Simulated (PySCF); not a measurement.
## Ionisation energy of Cf⁹²⁺ by level of theory

Cf⁹²⁺ [He] 2s2 2p2 (3P) → Cf⁹³⁺ [He] 2s2 2p1 (2P), as a difference of total energies. Computed with PySCF 2.14 in an even-tempered Gaussian basis (18 s from 86 bohr⁻², ratio 2.2; 13 p from 110 bohr⁻², ratio 2.2; 5 d from 410 bohr⁻², ratio 2.4; 5 f from 610 bohr⁻², ratio 2.4; 4 g from 910 bohr⁻², ratio 2.4), with scalar relativity by spin-free X2C-1e. Correlated levels: nothing frozen; virtual orbitals above 40 to 60 times the deepest correlated orbital energy dropped. The calculations carry no spin-orbit coupling.

```json
{"method": "UHF", "ionisation energy (eV)": "32604.1"}
{"method": "LDA", "ionisation energy (eV)": "32591.2"}
{"method": "PBE", "ionisation energy (eV)": "32601.0"}
{"method": "PBE0", "ionisation energy (eV)": "32602.0"}
{"method": "r2SCAN", "ionisation energy (eV)": "32610.5"}
{"method": "BP86", "ionisation energy (eV)": "32604.4"}
{"method": "TPSSh", "ionisation energy (eV)": "32602.4"}
{"method": "MP2 (all electrons)", "ionisation energy (eV)": "32604.7"}
{"method": "SCS-MP2 (all electrons)", "ionisation energy (eV)": "32604.3"}
```

Spin-orbit coupling is strong in these open shells (close to jj coupling). The scalar numbers leave it out and a first-order estimate fails, so it can dominate the gap to the real levels.

For this ion Breit and QED terms and the two-electron picture change, all absent here, outweigh the differences among the correlated methods.

For comparison: 36500 ± 400 eV (theoretical estimate listed by NIST; NIST Atomic Spectra Database, ionization energies).
